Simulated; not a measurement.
All-electron atom: Cu III in [Ar] 3d9 (the NIST ground configuration). Calculated with a radial shooting solver on a logarithmic mesh with Libxc functionals: scalar-relativistic Kohn-Sham, AM05, spin-polarised, spherical densities, finite nucleus; open shells are filled with parallel spins first; Fermi nuclear charge, rms radius 3.8823 fm.

Unscreened Slater integrals over Kohn-Sham orbitals (eV). They are taken over the spin-up orbitals. Empty in this configuration: 4s.

integral,value
"F0(3d,3d)",27.746
"F2(3d,3d)",12.633
"F4(3d,3d)",7.8196
"F0(3d,3p)",30.071
"F2(3d,3p)",14.040
"G1(3d,3p)",17.362
"G3(3d,3p)",10.488
"F0(3d,3s)",30.673
"G2(3d,3s)",13.127
"F0(3d,4s)",13.611
"G2(3d,4s)",1.6743
"F0(3p,3p)",33.029
"F2(3p,3p)",16.453
"F0(3p,3s)",33.731
"G1(3p,3s)",22.288
"F0(3p,4s)",13.912
"G1(3p,4s)",0.87679
"F0(3s,3s)",34.498
"F0(3s,4s)",13.966
"G0(3s,4s)",0.63135
"F0(4s,4s)",10.828

Derived for the open shells (J is the average intra-shell exchange parameter used in DFT+U). 3d: Racah B = F2/49 - 5 F4/441 = 0.1692 eV, C = 35 F4/441 = 0.6206 eV, C/B = 3.67, F4/F2 = 0.619, J = (F2 + F4)/14 = 1.461 eV.

Run time: the calculation behind this took 0.16 s of wall time on one thread of Intel Xeon Platinum 8559C. The host was shared with other jobs, which can slow a run.
